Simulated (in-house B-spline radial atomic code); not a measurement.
## RPA and G0W0 on HSE06: Ts2+

Configuration [Rn] 5f14 6d10 7s2 7p3, highest spin, mean-field start HSE06. Computed with an all-electron radial atomic-structure program (B-spline basis): all electrons, scalar-relativistic (spin-free one-electron X2C), finite nucleus, each spin shell either full or empty, empty states to l = 9 with an (l + 1/2)⁻⁴ tail; G0W0 by contour deformation at full frequency.

The configuration is carried over from the isoelectronic series.

Without the two-electron picture change, the correlation of inner shells comes somewhat too large for so heavy an element.

Spin-orbit coupling, left out, splits p levels strongly here.

Command:
```bash
python run_gw.py task.json out
```
Settings (radii: box in bohr, nucleus in fm):
```
Z                        117
electrons                115
configuration            [Rn] 5f14 6d10 7s2 7p3
hamiltonian              x2c
method                   hse06
lmax                     9
rms_radius               6.1289
spin_polarised           True
box_radius               17.55
intervals                68
```

Time taken, with all properties: 13 s on 1 thread of Intel(R) Xeon(R) 6975P-C, on a shared host.

Energies (hartree):

```json
{"term": "mean-field total", "value": "-53046.13139"}
{"term": "Hartree-Fock functional on these orbitals", "value": "-53028.56463"}
{"term": "direct second order", "value": "-12.713"}
{"term": "second-order exchange", "value": "3.0422"}
{"term": "SOSEX correction", "value": "2.8993"}
```

Task: What is the RPA correlation energy, and what remains with SOSEX?

Result: RPA gives -11.283 hartree (-2.67 eV per electron); RPA + SOSEX gives -8.3837, and the second-order doubles -9.671 hartree (no singles). RPA lacks exchange-type terms and so overcorrelates at short range.

Quasi-particle levels (eV):

| level | occupied | mean field | Σx - vxc | Σc | QP weight | G0W0 |
| --- | --- | --- | --- | --- | --- | --- |
| 7p up | yes | -23.277 | -3.33 | ? | ? | ? |
| 7s down | yes | -41.16 | -3.13 | -1.49 | 0.921 | -45.78 |
| 6d down | yes | -49.77 | -5.96 | 0.60 | 0.880 | -55.13 |
| 7p down | no | -19.621 | 4.98 | -2.31 | 0.941 | -16.951 |

G0W0 = mean field + (Σx - vxc) + Σc, with Σc (partial-wave tail included) taken at the quasi-particle energy. Only the outer levels were computed. Levels of low weight are left out.

Task: Where does G0W0 put 7p up?

Result: At -27.234 eV, with Σc = -0.62 eV and a quasi-particle weight of 0.941.
